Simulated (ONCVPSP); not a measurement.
**Pseudopotential generation for dysprosium: ONCV, revPBE, scalar-relativistic.**

* Element: Dy (Z = 66)
* Generator: ONCVPSP 4.0.1
* Type: optimised norm-conserving Vanderbilt (ONCV)
* Functional: revPBE
* Relativity: scalar-relativistic
* Frozen core: [Kr] 4d10
* Valence charge: 20
* Reference configuration: 4f10 5s2 5p6 6s1 6p1
* Partial waves: 5s+6s: rc 1.95 bohr, ncon 4, nbas 7, qcut 8.2 1/bohr, 2 projectors; 5p+6p: rc 3.10 bohr, ncon 4, nbas 8, qcut 4.8 1/bohr, 2 projectors; d scattering state at 0.06 Ha: rc 2.50 bohr, ncon 4, nbas 7, qcut 4.1 1/bohr, 2 projectors, debl 2 Ha; 4f: rc 1.00 bohr, ncon 4, nbas 8, qcut 20.6 1/bohr, local
* Local potential: the f channel
* Core correction: Teter function, fcfact 4.5, rcfact 1.1

Task: Does the generator finish with these settings?

Result: No. ONCVPSP 4.0.1 stopped with "sratom123: lschfb convergence ERROR n,l,iter= 4 3 4": the all-electron bound-state solver failed for one shell.

The ONCVPSP run behind this lasted 0.09 s of wall time on one thread (processor not recorded).
